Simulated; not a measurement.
Fm3+, configuration [Rn] 5f8.5 7s2 7p0.5 (fractional occupations, a model configuration). All-electron calculation, Dirac Kohn-Sham, BLYP, spin-unpolarised, spherical densities, point nucleus; open shells are shared between the two j in proportion to 2j + 1. Program: a radial shooting solver on a logarithmic mesh with Libxc functionals.

Radial electron density D(r) = 4 pi r^2 rho(r):

| r (bohr) | D(r) (e/bohr) |
|---|---|
| 0.0005029 | 16.26 |
| 0.0005901 | 19.88 |
| 0.0006925 | 24.23 |
| 0.0008062 | 29.14 |
| 0.0009461 | 35.24 |
| 0.00111 | 42.41 |
| 0.001303 | 50.75 |
| 0.001529 | 60.31 |
| 0.00178 | 70.54 |
| 0.002089 | 82.45 |
| 0.002451 | 95.34 |
| 0.002876 | 108.9 |
| 0.003376 | 122.5 |
| 0.00393 | 135.0 |
| 0.004611 | 146.7 |
| 0.005412 | 156.0 |
| 0.006351 | 161.9 |
| 0.007393 | 163.9 |
| 0.008676 | 161.9 |
| 0.01018 | 156.4 |
| 0.01195 | 149.3 |
| 0.01402 | 143.2 |
| 0.01632 | 141.4 |
| 0.01915 | 146.0 |
| 0.02248 | 157.8 |
| 0.02638 | 174.5 |
| 0.03096 | 190.0 |
| 0.03604 | 197.5 |
| 0.04229 | 193.5 |
| 0.04963 | 179.4 |
| 0.05824 | 165.0 |
| 0.06834 | 161.7 |
| 0.07956 | 172.9 |
| 0.09337 | 190.2 |
| 0.1096 | 194.9 |
| 0.1286 | 176.2 |
| 0.1509 | 145.5 |
| 0.1757 | 127.7 |
| 0.2061 | 132.4 |
| 0.2419 | 145.4 |
| 0.2839 | 139.9 |
| 0.3331 | 110.1 |
| 0.3878 | 77.14 |
| 0.4551 | 56.91 |
| 0.5341 | 51.93 |
| 0.6268 | 49.55 |
| 0.7355 | 42.29 |
| 0.8562 | 32.94 |
| 1.005 | 24.44 |
| 1.179 | 17.93 |
| 1.384 | 12.42 |
| 1.611 | 7.946 |
| 1.89 | 4.596 |
| 2.218 | 2.732 |
| 2.603 | 1.793 |
| 3.055 | 1.176 |
| 3.557 | 0.6877 |
| 4.174 | 0.3112 |
| 4.898 | 0.1068 |
| 5.748 | 0.02679 |
| 6.745 | 0.004747 |
| 7.852 | 0.0006391 |

D(r) has 4 maxima, at r = 0.00739, 0.0372, 0.104, 0.254 bohr, and minima at 0.0159, 0.0651, 0.183 bohr, inside which lie 2.12, 10.75, 30.18 electrons.

Time and hardware: the calculation behind this took 0.31 s on one thread (processor not recorded).
